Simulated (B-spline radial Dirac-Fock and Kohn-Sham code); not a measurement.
Radiative decay of the 2p3/2 hole in No³⁺

System: the No³⁺ ion, [Rn] 5f13, inside a Watson sphere of charge -3 and radius 2 Å (a model of the Madelung potential; inside it an electron's potential energy is raised by 21.6 eV).

The computed values come from a radial finite-basis atomic code: independent-particle radiative and Coulomb Auger rates from relativistic LDA hole-state orbitals, with Dirac-Fock energies.

| line | multipole | energy (eV) | width (meV) | share (%) |
| --- | --- | --- | --- | --- |
| Lℓ | E1 | 14166.0 | 303 | 5.24 |
| L3-M2 | E2 | 14611.5 | 4.07 | 0.0704 |
| L3-M3 | E2 | 16138.2 | 3.79 | 0.0655 |
| Lα2 | E1 | 16819.7 | 432 | 7.47 |
| Lα1 | E1 | 17105.2 | 3790 | 65.5 |
| Lβ6 | E1 | 19747.0 | 78.7 | 1.36 |
| Lβ15 | E1 | 20701.5 | 90.2 | 1.56 |
| Lβ2 | E1 | 20775.5 | 839 | 14.5 |
| L3-N6 | E2 | – | 1.70 | 0.0294 |
| L3-N7 | E2 | – | 9.26 | 0.160 |
| Lβ7 | E1 | 21356.5 | 21.9 | 0.379 |
| L3-O4 | E1 | 21684.1 | 19.6 | 0.339 |
| Lβ5 | E1 | 21700.4 | 182 | 3.15 |
| L3-P1 | E1 | 21784.7 | 4.52 | 0.0781 |
| L3-O7 | E2 | 21848.2 | 1.30 | 0.0226 |

The listed lines hold 100.0 % of the radiative rate. A dash stands for an energy that rests on an unreliable hole state. The radiative width is 5.78 eV in the length form and 5.87 eV in the velocity form; the two differ because the transition energies are not eigenvalue differences of the potential that gave the orbitals.
